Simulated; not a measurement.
Calculated with an electronic-structure code (gas phase, PBE0-D4/def2-TZVP geometries, no zero-point term in ΔE). CBS: MP2 limit from def2 TZ/QZ plus the TZ coupled-cluster correction, frozen cores. This one scheme is used for every species. DFT in def2-TZVPP. Each species was taken in one conformer, which may not be the lowest.

Reaction (ligand exchange at the Si–N bond): `FBN([SiH3])[SiH3]` + `COB(O)S` → `COB(S)O[SiH3]` + `FBN[SiH3]`

```csv
species,ωB97M-V energy (Eh)
`FBN([SiH3])[SiH3]`,-762.75591
`COB(O)S`,-614.73704
`COB(S)O[SiH3]`,-905.44588
`FBN[SiH3]`,-472.06204
```

(1) Work out ΔE.

Largest T1 diagnostic among the species: 0.012.

## Answers

(1) ΔE = (-905.44588) + (-472.06204) − (-762.75591) − (-614.73704) = -0.01497 Eh = -0.41 eV. CCSD(T)/CBS gives -0.41 eV.

The D4 term adds +0.04 eV with B3LYP and +0.02 eV with PBE0; it sums over pairs of atoms, weighted by their polarisabilities, and B3LYP, whose exchange is more repulsive, gets the larger term. In def2-TZVPP, CCSD(T) changes the Hartree–Fock value by +0.18 eV (the triples alone add +0.03 eV) and MP2 changes it by +0.20 eV.

B3LYP here is the variant with VWN-RPA as its local correlation; programs differ in this.

Wall-clock times of runs on species here: PBE0-D4/def2-TZVP vibrational analysis (2 runs), 58 s to 2.4 min each. They ran on 2 to 4 threads of Intel Xeon 6975P-C (where recorded). Some shared hosts; development build.
